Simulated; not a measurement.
Reaction (ligand exchange at a Ga–C bond): `[F][GeH2][CH2][GaH2]` + `CN[SiH3]` → `C[N]([SiH3])[GaH2]` + `[CH3][GeH2][F]`

Isolated molecules relaxed with PBE0-D4/def2-TZVP; ΔE leaves out vibrations. CCSD(T)/CBS is the MP2 limit (def2-TZVPP, def2-QZVPP) plus CCSD(T) − MP2 in def2-TZVPP, frozen cores. Functionals use def2-TZVPP. B3LYP here is the variant with VWN-RPA as its local correlation; programs differ in this. For Ga, Ge outer-core shells are correlated without core-valence functions, which leaves a few kJ/mol of doubt a bond. Scalar relativity is left out up to krypton. Each species was taken in one conformer, which may not be the lowest. Close contacts that the SMILES don't draw, and that count in the energies: Ga···F 2.25 Å in `[F][GeH2][CH2][GaH2]`.

```
             level  ΔE (kcal/mol)  difference from CCSD(T)/CBS
            PBE-D4           -9.6                          0.5
         revPBE-D4          -10.6                         -0.5
         r2SCAN-D4           -9.2                          0.9
          B3LYP-D4          -10.9                         -0.8
        r2SCANh-D4           -9.0                          1.1
      CAM-B3LYP-D4          -10.2                         -0.1
           ωB97M-V           -8.2                          1.9
               PBE           -9.2                          0.9
            revPBE           -9.8                          0.3
              BLYP          -11.1                         -1.0
              PBE0           -8.6                          1.5
           LC-ωPBE           -8.5                          1.6
     HF/def2-TZVPP          -10.7                         -0.6
SCS-MP2/def2-TZVPP          -10.8                         -0.7
      HF/CBS(def2)          -11.3                         -1.2
     MP2/CBS(def2)          -10.5                         -0.4
       CCSD(T)/CBS          -10.1                            0
```

Largest T1 diagnostic among the species: 0.014.

From BLYP to BHLYP (50 % exact exchange), in def2-TZVPP and without D4, ΔE moves by +1.3 kcal/mol. Leaving LDA and LC-ωPBE aside and taking each functional with its dispersion term where it has one, the values, not all of them listed here, spread over 3.6 kcal/mol, from BLYP-D4 to ωB97M-V. LDA lies +1.3 kcal/mol from PBE without D4.

CCSD(T)/CBS has its own doubt, a few kJ/mol and more with outer-core shells, so smaller differences from it don't rank the levels.

Wall-clock times of runs on species here (8 to 12 atoms): revPBE-D4/def2-TZVPP single point (4 runs), 1.6 to 3.7 s each on 2 to 4 threads; LC-wPBE/def2-TZVPP single point (2 runs), 3.2 to 3.5 s each on 4 threads; B3LYP-D4/def2-TZVPP single point (4 runs), 2.8 to 8 s each on 2 to 4 threads; r2SCANh-D4/def2-TZVPP single point (4 runs), 3.7 to 7 s each on 2 to 4 threads; MP2/def2-QZVPP single point (4 runs), 13 to 39 s each on 2 to 4 threads; PBE0-D4/def2-TZVP vibrational analysis (4 runs), 66 s to 2.8 min each on 2 to 4 threads. They ran on Arm Neoverse V1 or Arm Neoverse V2 (where recorded). Some hosts were shared with other jobs. The program was a development build.
